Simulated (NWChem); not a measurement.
System: C₂HCl₂ cation

NWChem input:

```
start job
memory heap 200 mb stack 900 mb global 1100 mb
charge 1
geometry units angstroms noautosym nocenter noautoz
  Cl     0.259895    -2.079979     0.000000
  C     -0.242677    -0.602587     0.000000
  C     -0.678919     0.621355     0.000000
  Cl     0.324676     1.980408     0.000000
  H     -1.778305     0.756121     0.000000
end
basis spherical
  Cl library def2-svp
  C library def2-svp
  H library def2-svp
end
dft
  xc b3lyp
  iterations 150
  mulliken
end
task dft energy
esp
  recalculate
  probe 0.07
  range 0.3
  factor 1.0
  spacing 0.02
end
task esp
```

Parts of the log:

```
             Northwest Computational Chemistry Package (NWChem) 7.3.0
             --------------------------------------------------------

                             Geometry "geometry" -> ""
                             -------------------------

 Output coordinates in angstroms (scale by  1.889725989 to convert to a.u.)

  No.       Tag          Charge          X              Y              Z
 ---- ---------------- ---------- -------------- -------------- --------------
    1 Cl                  17.0000     0.25989500    -2.07997900     0.00000000
    2 C                    6.0000    -0.24267700    -0.60258700     0.00000000
    3 C                    6.0000    -0.67891900     0.62135500     0.00000000
    4 Cl                  17.0000     0.32467600     1.98040800     0.00000000
    5 H                    1.0000    -1.77830500     0.75612100     0.00000000

 Effective nuclear repulsion energy (a.u.)     168.8300290354

                                 NWChem DFT Module
                                 -----------------

 Summary of "ao basis" -> "ao basis" (spherical)
 ------------------------------------------------------------------------------
       Tag                 Description            Shells   Functions and Types
 ---------------- ------------------------------  ------  ---------------------
 Cl                         def2-svp                 8       18   4s3p1d
 C                          def2-svp                 6       14   3s2p1d
 H                          def2-svp                 3        5   2s1p

            General Information
            -------------------
          SCF calculation type: DFT
          Wavefunction type:  closed shell.
          No. of atoms     :     5
          No. of electrons :    46
           Alpha electrons :    23
            Beta electrons :    23
          Charge           :     1
          Spin multiplicity:     1
          Use of symmetry is: off; symmetry adaption is: off
          Maximum number of iterations: 150
          AO basis - number of functions:    69
                     number of shells:    31
          Convergence on energy requested:  1.00D-06
          Convergence on density requested:  1.00D-05
          Convergence on gradient requested:  5.00D-04

              XC Information
              --------------
                         B3LYP Method XC Potential
                     Hartree-Fock (Exact) Exchange  0.200
                        Slater Exchange Functional  0.800 local
                    Becke 1988 Exchange Functional  0.720 non-local
              Lee-Yang-Parr Correlation Functional  0.810
                  VWN I RPA Correlation Functional  0.190 local

             Grid Information
             ----------------
          Grid used for XC integration:  medium
          Radial quadrature: Mura-Knowles
          Angular quadrature: Lebedev.
          Tag              B.-S. Rad. Rad. Pts. Rad. Cut. Ang. Pts.
          ---              ---------- --------- --------- ---------
          Cl                  1.00       88          10.0       590
          C                   0.70       49           8.0       434
          H                   0.35       45           9.0       434
          Grid pruning is: on
          Number of quadrature shells:   319
          Spatial weights used:  Erf1

      Superposition of Atomic Density Guess
      -------------------------------------

 Sum of atomic energies:        -994.39593847

 Renormalizing density from      47.00 to     46

      Non-variational initial energy
      ------------------------------

 Total energy =    -982.602120
 1-e energy   =   -1670.835806
 2-e energy   =     519.403657
 HOMO         =      -0.553346
 LUMO         =      -0.406754

     ---------------------------------------------
      Total Density - Mulliken Population Analysis
     ---------------------------------------------

    Atom       Charge   Shell Charges
 -----------   ------   -------------------------------------------------------
    1 Cl  17    16.81   2.00  2.00  1.34  0.56  5.96  2.28  2.63  0.05
    2 C    6     5.19   1.99  1.00  0.15  1.51  0.50  0.05
    3 C    6     6.15   1.99  0.97  0.27  1.97  0.91  0.04
    4 Cl  17    17.14   2.00  2.00  1.36  0.57  5.96  2.40  2.82  0.04
    5 H    1     0.71   0.57  0.11  0.02

   convergence    iter        energy       DeltaE   RMS-Dens  Diis-err
 ---------------- ----- ----------------- --------- --------- ---------
 d= 0,ls=0.0,diis     1   -996.3367910015 -1.17D+03  3.96D-02  1.46D+00
 d= 0,ls=0.0,diis     2   -994.9683769654  1.37D+00  3.70D-02  9.15D+00
 d= 0,ls=0.0,diis     3   -996.4137959456 -1.45D+00  1.17D-02  2.72D-01
 d= 0,ls=0.0,diis     4   -996.4412981126 -2.75D-02  5.45D-03  1.57D-01
 d= 0,ls=0.0,diis     5   -996.4633132027 -2.20D-02  1.30D-03  1.05D-02
  Resetting Diis
 d= 0,ls=0.0,diis     6   -996.4644866100 -1.17D-03  5.07D-04  1.91D-03
 d= 0,ls=0.0,diis     7   -996.4647107795 -2.24D-04  2.71D-04  6.65D-05
 d= 0,ls=0.0,diis     8   -996.4646968499  1.39D-05  1.52D-04  1.71D-04
 d= 0,ls=0.0,diis     9   -996.4647220946 -2.52D-05  3.20D-05  3.39D-06
 d= 0,ls=0.0,diis    10   -996.4647225547 -4.60D-07  7.31D-06  1.66D-07

         Total DFT energy =     -996.464722554650
      One electron energy =    -1696.107097943558
           Coulomb energy =      598.154913879355
    Exchange-Corr. energy =      -67.342567525860
 Nuclear repulsion energy =      168.830029035412

 Numeric. integr. density =       46.000000131935

                       DFT Final Molecular Orbital Analysis
                       ------------------------------------

 Vector   21  Occ=2.000000D+00  E=-5.962379D-01
              MO Center=  4.0D-04,  5.5D-01,  1.3D-10, r^2= 3.7D+00
   Bfn.  Coefficient  Atom+Function         Bfn.  Coefficient  Atom+Function
  ----- ------------  ---------------      ----- ------------  ---------------
    59      0.381857  4 Cl pz                56      0.332797  4 Cl pz
    13     -0.316959  1 Cl pz                38      0.317987  3 C  pz
    10     -0.262532  1 Cl pz                41      0.195131  3 C  pz
    53      0.189550  4 Cl pz                 7     -0.145841  1 Cl pz
    24      0.118951  2 C  pz                27      0.041395  2 C  pz

 Vector   22  Occ=2.000000D+00  E=-5.347240D-01
              MO Center=  2.0D-01,  1.8D+00, -6.5D-11, r^2= 1.5D+00
   Bfn.  Coefficient  Atom+Function         Bfn.  Coefficient  Atom+Function
  ----- ------------  ---------------      ----- ------------  ---------------
    57      0.496399  4 Cl px                54      0.410559  4 Cl px
    58     -0.361281  4 Cl py                55     -0.273366  4 Cl py
    51      0.231962  4 Cl px                52     -0.156052  4 Cl py
    65      0.154685  5 H  s                 20     -0.120671  2 C  s
    21     -0.106891  2 C  s                 36     -0.097227  3 C  px

 Vector   23  Occ=2.000000D+00  E=-4.996518D-01
              MO Center=  5.1D-02,  4.8D-01,  6.4D-10, r^2= 3.7D+00
   Bfn.  Coefficient  Atom+Function         Bfn.  Coefficient  Atom+Function
  ----- ------------  ---------------      ----- ------------  ---------------
    59      0.469698  4 Cl pz                24     -0.368125  2 C  pz
    56      0.357097  4 Cl pz                13      0.319645  1 Cl pz
    38     -0.239475  3 C  pz                27     -0.227672  2 C  pz
    10      0.225901  1 Cl pz                53      0.202191  4 Cl pz
     7      0.125193  1 Cl pz                41     -0.110388  3 C  pz

 Vector   24  Occ=0.000000D+00  E=-3.868008D-01
              MO Center= -1.7D-01, -6.1D-01,  3.7D-10, r^2= 2.6D+00
   Bfn.  Coefficient  Atom+Function         Bfn.  Coefficient  Atom+Function
  ----- ------------  ---------------      ----- ------------  ---------------
    22      0.550619  2 C  px                25      0.401698  2 C  px
    11     -0.394062  1 Cl px                 8     -0.241320  1 Cl px
    58      0.236302  4 Cl py                26      0.230439  2 C  py
    23      0.178902  2 C  py                55      0.173137  4 Cl py
    65      0.160683  5 H  s                  5     -0.134037  1 Cl px

 Vector   25  Occ=0.000000D+00  E=-2.565394D-01
              MO Center= -3.7D-01,  6.8D-02,  4.1D-10, r^2= 2.6D+00
   Bfn.  Coefficient  Atom+Function         Bfn.  Coefficient  Atom+Function
  ----- ------------  ---------------      ----- ------------  ---------------
    41     -0.601135  3 C  pz                27      0.549520  2 C  pz
    38     -0.497995  3 C  pz                24      0.466380  2 C  pz
    13     -0.294451  1 Cl pz                59      0.283283  4 Cl pz
    10     -0.146380  1 Cl pz                56      0.146652  4 Cl pz
    15      0.100746  1 Cl d -1              53      0.083381  4 Cl pz

 Vector   26  Occ=0.000000D+00  E=-2.011752D-01
              MO Center= -3.2D-02, -1.1D+00, -9.5D-10, r^2= 3.0D+00
   Bfn.  Coefficient  Atom+Function         Bfn.  Coefficient  Atom+Function
  ----- ------------  ---------------      ----- ------------  ---------------
    21      1.065465  2 C  s                 12     -0.880093  1 Cl py
     4     -0.782277  1 Cl s                 26     -0.513368  2 C  py
    20      0.421933  2 C  s                 34     -0.395822  3 C  s
    35     -0.359089  3 C  s                 66      0.328905  5 H  s
     9     -0.305143  1 Cl py                 3     -0.294789  1 Cl s

     ---------------------------------------------
      Total Density - Mulliken Population Analysis
     ---------------------------------------------

    Atom       Charge   Shell Charges
 -----------   ------   -------------------------------------------------------
    1 Cl  17    16.62   2.00  1.99  1.34  0.60  5.93  2.16  2.54  0.07
    2 C    6     5.63   1.99  1.01  0.10  1.95  0.54  0.05
    3 C    6     6.10   1.99  0.94  0.24  2.08  0.80  0.05
    4 Cl  17    16.85   2.00  1.99  1.31  0.65  5.93  2.16  2.77  0.04
    5 H    1     0.80   0.68  0.09  0.02

     -------------------------------------------
      Total Density - Lowdin Population Analysis
     -------------------------------------------

    Atom       Charge   Shell Charges
 -----------   ------   -------------------------------------------------------
    1 Cl  17    16.37   2.00  1.96  1.04  0.69  5.81  2.21  2.58  0.08
    2 C    6     5.98   1.97  0.71  0.31  1.77  1.12  0.10
    3 C    6     6.11   1.97  0.63  0.33  1.88  1.20  0.11
    4 Cl  17    16.66   2.00  1.96  1.06  0.74  5.82  2.23  2.80  0.05
    5 H    1     0.88   0.58  0.22  0.07

     Multipole analysis of the density
     ---------------------------------

     L   x y z        total         alpha         beta         nuclear
     -   - - -        -----         -----         ----         -------
     0   0 0 0      1.000000    -23.000000    -23.000000     47.000000

     1   1 0 0     -0.457666     -2.713658     -2.713658      4.969651
     1   0 1 0     -1.027071      0.265011      0.265011     -1.557093
     1   0 0 1     -0.000000     -0.000000     -0.000000      0.000000

     2   2 0 0    -21.081895    -27.006457    -27.006457     32.931020
     2   1 1 0     -1.194190      1.647776      1.647776     -4.489743
     2   1 0 1      0.000000      0.000000      0.000000      0.000000
     2   0 2 0    -12.730030   -265.782236   -265.782236    518.834442
     2   0 1 1      0.000000      0.000000      0.000000      0.000000
     2   0 0 2    -25.550335    -12.775167    -12.775167      0.000000

                     NWChem Electrostatic Potential Fit Module
                     -----------------------------------------

 Atom parameters

 Number of atoms is                                    5
 Number of basis functions is                         69

 Grid parameters

 Maximum number of grid points is                  26359
 Number of grid points is                          26358
 Grid range                                     0.300000 nm
 Grid spacing                                   0.020000 nm
 Probe radius                                   0.070000 nm
 Atom radius factor                             1.000000

 Atomic radii

    1    0.100000
    6    0.147000
   17    0.169000
 FASTESP  F
  using M.O. file = ./job.movecs

    Atom              Coordinates                           Charge

                                                  ESP

    1 Cl    0.025990   -0.207998    0.000000    0.438947
    2 C    -0.024268   -0.060259    0.000000    0.234491
    3 C    -0.067892    0.062136    0.000000   -0.168937
    4 Cl    0.032468    0.198041    0.000000    0.207666
    5 H    -0.177831    0.075612    0.000000    0.287833
                                            ------------
                                                1.000000

 Dipole moment                                  0.582861

 Quadrupole moment Qxx                         -3.690219
                   Qyy                         16.314771
                   Qzz                        -12.624552

 RMS deviation kJ/mol                           0.103609

 RRMS %                                         3.896114
```

Level: B3LYP/def2-SVP. Geometry: optimised at PBE0/def2-SVP.
